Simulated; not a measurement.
Species: Lu IV. Configuration: [Xe] 4f13.5 6p0.5 (fractional occupations, a model configuration).

Calculated with a radial shooting solver on a logarithmic mesh with Libxc functionals: scalar-relativistic Kohn-Sham, PBE, spin-polarised, spherical densities, finite nucleus; open shells are filled with parallel spins first (spin-orbit coupling, left out, can overturn this in heavy ions); Fermi nuclear charge, rms radius 5.37 fm.

Energy parts (eV):
total: -396187.27
kinetic: 432785.97
electron-nucleus: -973991.72
Hartree: 153157.90
exchange-correlation: -8139.42

Orbitals (lengths in bohr, moments of r in powers of bohr; <r^-3> diverges for s and p1/2; r(max) is where P^2 peaks; r(90%) holds 90 % of the orbital's charge):
orbital  occ.  eigenvalue (eV)   r(max)  r(90%)   <1/r>  <r^-3>
1s up       1        -63258.43  0.01214  0.0351   82.19       -
1s down     1        -63258.42  0.01214  0.0351   82.19       -
2s up       1        -10796.27  0.06931   0.127   19.18       -
2s down     1        -10796.26  0.06931   0.127   19.18       -
2p up       3        -9503.583  0.05660   0.119   17.55   16860
2p down     3        -9503.573  0.05660   0.119   17.55   16860
3s up       1        -2472.746   0.1957   0.312   7.091       -
3s down     1        -2472.495   0.1957   0.312   7.091       -
3p up       3        -2084.667   0.1931   0.318   6.588    3698
3p down     3        -2084.415   0.1931   0.317   6.589    3698
3d up       5        -1618.268   0.1574   0.299   6.236   483.4
3d down     5        -1618.075   0.1574   0.299   6.237   483.5
4s up       1        -519.0777   0.4461   0.686   3.001       -
4s down     1        -518.5829   0.4461   0.686   3.001       -
4p up       3        -391.6380   0.4670   0.738   2.736   844.2
4p down     3        -391.1535   0.4670   0.738   2.736   843.9
4d up       5        -225.2656   0.4806   0.821   2.423   93.35
4d down     5        -224.7895   0.4806   0.822   2.423   93.31
4f up       7         -42.4407   0.4671    1.19   1.860   14.30
4f down   6.5         -41.9947   0.4673    1.19   1.858   14.27
5s up       1         -92.2921    1.037    1.66   1.149       -
5s down     1         -92.0289    1.038    1.66   1.149       -
5p up       3         -61.9838    1.180    1.97  0.9664   113.8
5p down     3         -61.7507    1.181    1.97  0.9662   113.6
5d up       0         -27.8562    1.600    2.99  0.6492   6.274
5d down     0         -27.5242    1.596    2.95  0.6545   6.386
5f up       0         -10.4836    4.002    6.61  0.2654  0.2062
6s up       0         -26.4862    2.577    4.01  0.4518       -
6s down     0         -25.8212    2.562    3.93  0.4595       -
6p up     0.5         -20.0091    3.120    4.83  0.3749   18.03

The highest occupied level is 6p up at -20.009 eV. The configuration is held as typed, so some empty levels lie below it. The spin density at the nucleus is -0.282 e/bohr^3 (1s -0.063, 2s -0.141, 3s -2.091, 4s 0.691, 5s 1.322). Spin moment in Bohr magnetons: 1.

Time and hardware: the run behind this took 0.4 s of wall time on one thread (processor not recorded).
